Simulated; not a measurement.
The numbers below are computed, except where a source is named.
Excited configurations of Sg II: one electron is placed in a higher orbital outside [Rn] 5f14 6d3 7s1. The ground configuration is [Rn] 5f14 6d3 7s2. Level of theory: Dirac Kohn-Sham, PBEsol, spin-unpolarised, spherical densities, finite nucleus; open shells fill j = l - 1/2 first; Fermi nuclear charge, rms radius 5.97 fm (estimated from 0.836 A^(1/3) + 0.57 fm) (a radial shooting solver on a logarithmic mesh with Libxc functionals). Excitation = E - E(ground); binding = E(ion) - E, where the ion is the core of charge +2; n* = 2/sqrt(2 binding) in atomic units, and the quantum defect is n - n*.

outer orbital  excitation (eV)  binding (eV)     n*  quantum defect  eigenvalue (eV)  <r> (bohr)
6f5/2                   14.090         3.617  3.879           2.121           -2.493       8.149
7p1/2                    5.505        12.201  2.112           4.888           -9.105       3.382
7d3/2                   12.445         5.262  3.216           3.784           -3.863       6.550
7f5/2                   15.215         2.491  4.674           2.326           -1.841       13.86

The Delta-SCF ionisation energy is 17.707 eV (NIST Atomic Spectra Database: 17.1 eV, semi-empirical). Self-interaction in the functional shifts the binding energies and quantum defects, so they are the method's values and not measured ones. Spin polarisation and multiplet splitting are left out, so open shells lie too high by an amount that depends on their filling.

Beside tabulated values, note that spin-unpolarised runs miss the spin-polarisation part of the exchange energy of open shells.

Timing: 6 timed runs behind this took 0.28 to 0.33 s of wall time each (median 0.29 s), on one thread (processor not recorded).
